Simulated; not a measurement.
Level of theory: B3LYP-D3(BJ)/def2-SVP run with an electronic-structure code. Gas-phase values, no solvent. One relaxed conformer stands for a flexible species; it need not be the lowest. B3LYP has the VWN-RPA correlation part, as in Gaussian.  In the def2 sets, heavy atoms carry core potentials.

Reference species: adamantane-like cage (HSn)3(cyclopentylSn)O6 (neutral, multiplicity 1).

```json
{
 "HOMO": "-7.62 eV",
 "LUMO": "-1.92 eV",
 "HOMO–LUMO gap": "5.70 eV"
}
```

After one change: the HOMO falls slightly, to -7.64 eV; the LUMO falls slightly, to -1.94 eV; the HOMO–LUMO gap is nearly the same.

Q: Which change was made? The new species is one of these.
A) adamantane-like cage (HSn)3(n-butylSn)O6
B) adamantane-like cage (HSn)3(benzylSn)O6
C) adamantane-like cage (HSn)3(but-3-enylSn)O6
D) adamantane-like cage (HSn)3(trifluoromethylSn)O6

A: A, adamantane-like cage (HSn)3(n-butylSn)O6
